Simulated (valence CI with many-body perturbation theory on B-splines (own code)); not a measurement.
**E1 line list for Fr LVI**

Level of theory: configuration interaction combined with many-body perturbation theory (CI+MBPT): four valence electrons over a frozen Dirac-Fock core [Ar] 3d10, a basis of 11 s, 11 p, 10 d, 8 f, 5 g, 2 h functions for each j, with the one-electron correlation potential Σ1, the two-electron term Σ2, the three-electron term Σ3, Breit, model QED; selected CI, second order for the rest, scaled by the run's own slope (own B-spline code, finite nucleus).

No measured spectrum was set against this ion. As an estimate, large intervals hold to a few tenths of a per cent, small ones and those within an open d or f shell to about a per cent. Among the levels kept, up to 430 cm⁻¹ of a level comes from second order outside the variational space, and about a tenth of that is noise between levels of different J, which matters for small intervals.

Lines 1 to 50 of 587 in falling wavelength, among levels below 1116.3 eV, chosen from the strongest by gf and those to the six lowest levels. Wavelengths and rates use the calculated energies. Electric multipoles are in the length gauge with retardation, E1 and E2 with the static RPA response of the core. Weak lines are less certain than strong ones. Lines between different terms over intervals too small for the method are left out, as are lines whose strength nearly cancels. The highest levels of a list are the least certain.

Levels are named by their leading jj configuration (3d3/2^4 stands for four electrons in 3d with j = 3/2), which in mixed levels can hold well under half, so a name can repeat and another be missing. Letters in brackets count levels of one name in rising energy.

```
λ vac (nm)                           Upper                           Lower   A (s⁻¹)  log gf  Branch %
     14.82              (4s^2 4p3/2^2) J=2          (4s 4p1/2^2 4p3/2) J=1  4.66e+07   -3.12      20.8
     12.15              (4s^2 4p3/2^2) J=2          (4s 4p1/2^2 4p3/2) J=2  5.40e+07   -3.22      24.1
     11.63          (4s 4p1/2 4d3/2^2) J=3              (4s^2 4d3/2^2) J=2  1.36e+10   -0.71       1.0
     10.85      (4s 4p1/2 4p3/2 4d3/2) J=4          (4s^2 4p3/2 4d3/2) J=3  1.66e+10   -0.58      28.4
     10.77      (4s 4p1/2 4d3/2 4d5/2) J=5          (4s^2 4d3/2 4d5/2) J=4  1.96e+10   -0.43       9.3
     10.27  (4s 4p1/2 4p3/2 4f5/2) J=4 [b]          (4s^2 4p3/2 4f5/2) J=3  1.19e+10   -0.77       0.9
     10.05  (4s 4p1/2 4d3/2 4d5/2) J=3 [b]          (4s^2 4d3/2 4d5/2) J=3  1.49e+10   -0.80       1.9
     10.02          (4s 4p1/2 4d5/2^2) J=5              (4s^2 4d5/2^2) J=4  2.60e+10   -0.37       1.9
     9.978      (4s 4p1/2 4p3/2 4f7/2) J=6          (4s^2 4p3/2 4f7/2) J=5  2.80e+10   -0.27       7.9
     9.968      (4s 4p1/2 4p3/2 4f5/2) J=5          (4s^2 4p3/2 4f7/2) J=4  1.47e+10   -0.62       1.7
     9.917  (4s 4p1/2 4p3/2 4f7/2) J=5 [b]          (4s^2 4p3/2 4f5/2) J=4  2.27e+10   -0.43       4.3
     9.880      (4s 4p1/2 4p3/2 4d5/2) J=5          (4s^2 4p3/2 4d5/2) J=4  2.49e+10   -0.40     100.0
     9.814          (4s 4p1/2^2 4p3/2) J=2          (4s^2 4p1/2 4p3/2) J=2  1.96e+10   -0.85      46.5
     9.735       (4p1/2^2 4p3/2 4d5/2) J=4  (4s 4p1/2 4p3/2 4d5/2) J=3 [c]  1.77e+10   -0.65       1.5
     9.682  (4s 4p1/2 4p3/2 4d5/2) J=4 [c]          (4s^2 4p3/2 4d5/2) J=3  1.70e+10   -0.67       0.9
     9.682  (4s 4p1/2 4p3/2 4f5/2) J=4 [a]          (4s^2 4d3/2 4d5/2) J=4  1.38e+10   -0.76       0.7
     9.660      (4s 4p1/2 4d5/2^2) J=3 [a]              (4s^2 4d5/2^2) J=2  2.85e+10   -0.55       1.7
     9.654          (4s 4p1/2^2 4f5/2) J=3          (4s^2 4p1/2 4f5/2) J=2  3.04e+10   -0.53       6.4
     9.646       (4p1/2^2 4p3/2 4d5/2) J=3  (4s 4p1/2 4p3/2 4d5/2) J=2 [d]  2.16e+10   -0.68       1.1
     9.645          (4s 4p1/2 4p3/2^2) J=3              (4s^2 4p3/2^2) J=2  2.35e+10   -0.64       4.6
     9.627          (4s 4p1/2^2 4d5/2) J=3          (4s^2 4p1/2 4d5/2) J=3  2.09e+10   -0.69       3.9
     9.609  (4s 4p1/2 4p3/2 4f5/2) J=4 [d]          (4s^2 4p3/2 4f5/2) J=4  1.26e+10   -0.80       0.8
     9.540          (4s 4p1/2^2 4d5/2) J=3          (4s^2 4p1/2 4d5/2) J=2  2.93e+10   -0.55       5.4
     9.474           (4p1/2^2 4p3/2^2) J=2      (4s 4p1/2 4p3/2^2) J=2 [b]  2.17e+10   -0.84       1.0
     9.450       (4p1/2^2 4p3/2 4d5/2) J=3  (4s 4p1/2 4p3/2 4d5/2) J=3 [d]  2.51e+10   -0.63       1.3
     9.420          (4s 4p1/2^2 4f7/2) J=4          (4s^2 4p1/2 4f7/2) J=4  2.39e+10   -0.54       7.3
     9.414          (4s 4p1/2^2 4p3/2) J=2          (4s^2 4p1/2 4p3/2) J=1  2.26e+10   -0.82      53.5
     9.400          (4s 4p1/2^2 4f7/2) J=4          (4s^2 4p1/2 4f7/2) J=3  3.95e+10   -0.33      12.0
     9.397  (4s 4p1/2 4p3/2 4f7/2) J=4 [b]          (4s^2 4p3/2 4f7/2) J=4  1.65e+10   -0.71       1.8
     9.378  (4s 4p1/2 4p3/2 4d3/2) J=3 [c]          (4s^2 4p3/2 4d3/2) J=3  2.66e+10   -0.61       0.9
     9.359      (4s 4p1/2 4d5/2^2) J=2 [b]              (4s^2 4d5/2^2) J=2  3.10e+10   -0.69       2.2
     9.306          (4s 4p1/2^2 4d3/2) J=1          (4s^2 4p1/2 4d3/2) J=2  4.57e+10   -0.75      46.7
     9.280       (4p1/2^2 4p3/2 4d5/2) J=4  (4s 4p1/2 4p3/2 4d5/2) J=4 [b]  1.50e+10   -0.76       1.3
     9.243      (4s 4p1/2 4d5/2^2) J=4 [b]              (4s^2 4d5/2^2) J=4  2.86e+10   -0.48       1.6
     9.236  (4s 4p1/2 4p3/2 4d5/2) J=2 [c]          (4s^2 4p3/2 4d5/2) J=1  3.10e+10   -0.70       1.4
     9.223       (4p1/2^2 4p3/2 4d3/2) J=2  (4s 4p1/2 4p3/2 4d3/2) J=2 [b]  2.84e+10   -0.74       3.0
     9.204       (4p1/2^2 4p3/2 4d3/2) J=3  (4s 4p1/2 4p3/2 4d3/2) J=3 [c]  3.40e+10   -0.52       1.9
     9.183          (4s 4p1/2^2 4f5/2) J=2          (4s^2 4p1/2 4f5/2) J=3  4.63e+10   -0.53       7.1
     9.132          (4s 4p1/2^2 4f7/2) J=3          (4s^2 4p1/2 4f7/2) J=4  4.62e+10   -0.39      12.6
     9.110          (4s 4p1/2^2 4f5/2) J=3          (4s^2 4p1/2 4f5/2) J=3  2.82e+10   -0.61       5.9
     9.097  (4s 4p1/2 4p3/2 4d5/2) J=2 [b]          (4s^2 4p3/2 4d5/2) J=2  2.61e+10   -0.79       2.7
     9.027      (4s 4p1/2 4d5/2^2) J=3 [b]              (4s^2 4d5/2^2) J=4  3.77e+10   -0.49       1.8
     9.025  (4s 4p1/2 4p3/2 4f7/2) J=3 [c]          (4s^2 4p3/2 4f7/2) J=2  3.35e+10   -0.54       1.5
     9.015       (4p1/2^2 4p3/2 4d5/2) J=1  (4s 4p1/2 4p3/2 4d5/2) J=2 [c]  5.79e+10   -0.67       3.5
     9.012  (4s 4p1/2 4d3/2 4d5/2) J=3 [d]          (4s^2 4d3/2 4d5/2) J=4  1.82e+10   -0.81       0.6
     8.978  (4s 4p1/2 4p3/2 4f7/2) J=4 [c]          (4s^2 4p3/2 4f5/2) J=4  1.71e+10   -0.73       1.1
     8.978          (4s 4p1/2^2 4d3/2) J=2          (4s^2 4p1/2 4d3/2) J=2  3.27e+10   -0.70      33.5
     8.934       (4p1/2^2 4p3/2 4d5/2) J=2  (4s 4p1/2 4p3/2 4d5/2) J=2 [b]  3.77e+10   -0.65       2.5
     8.929  (4s 4p1/2 4p3/2 4f5/2) J=2 [c]          (4s^2 4p3/2 4f5/2) J=1  2.91e+10   -0.76       1.1
     8.927          (4s 4p1/2^2 4d5/2) J=2          (4s^2 4p1/2 4d5/2) J=3  5.06e+10   -0.52       8.9
```

Cost: the run behind this needed 2.5 min (wall time) on one thread of Arm Neoverse V1. The host was shared with other jobs.
